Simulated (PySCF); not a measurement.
# Computed properties of IrO4, SMILES [O]=[Ir+](=[O])(=[O])=[O], charge +1, multiplicity 1

IrO4, SMILES [O]=[Ir+](=[O])(=[O])=[O], charge +1, multiplicity 1. The structure is a stationary point at PBE0-D3(BJ)/def2-SVP. The spin state was assumed, not searched. The def2 effective core potentials stand for the cores of Ir; spin–orbit coupling is left out. The values are those of a single conformer. All values are computed for the isolated molecule unless a solvent is named; none is compared with measurement here.

**Structure.** The optimised structure has Td symmetry. All 9 harmonic modes at PBE0-D3(BJ)/def2-SVP (PySCF) are real, so it is a minimum. With heavy atoms numbered as in [Ir+:1](=[O:2])(=[O:3])(=[O:4])=[O:5], the shortest bond between them is Ir1–O2 at 1.681 Å and the longest Ir1–O5 at 1.681 Å.

**Vibrations.** The strongest infrared lines (harmonic, unscaled, degenerate partners summed) lie at 1023 cm⁻¹ (129 km/mol, mostly O with some Ir), 342 cm⁻¹ (8 km/mol, O 85 %, Ir 15 %). The softest mode is at 342 cm⁻¹ and the zero-point energy is 8.3 kcal/mol.

**Electronic structure.** ωB97X/def2-TZVP (PySCF) places the frontier levels at -20.05 and -10.49 eV, a gap of 9.56 eV and a mean polarisability of 43.3 bohr³. PBE/def2-TZVP (PySCF) at the same geometry gives -16.19 and -12.87 eV, so its gap is 6.24 eV narrower. An orbital gap is neither the optical nor the fundamental gap.

**Excitations.** TDDFT-CAM-B3LYP/def2-SVPD (PySCF) has S1 at 3.06 eV (406 nm, f = 0.000, dark); the most intense of the 10 singlets computed lies at 4.80 eV (f = 0.02). Strengths of degenerate partners are summed. T1 (TDA) is at 2.27 eV. TDDFT-PBE/def2-SVPD (PySCF) puts S1 at 3.42 eV.
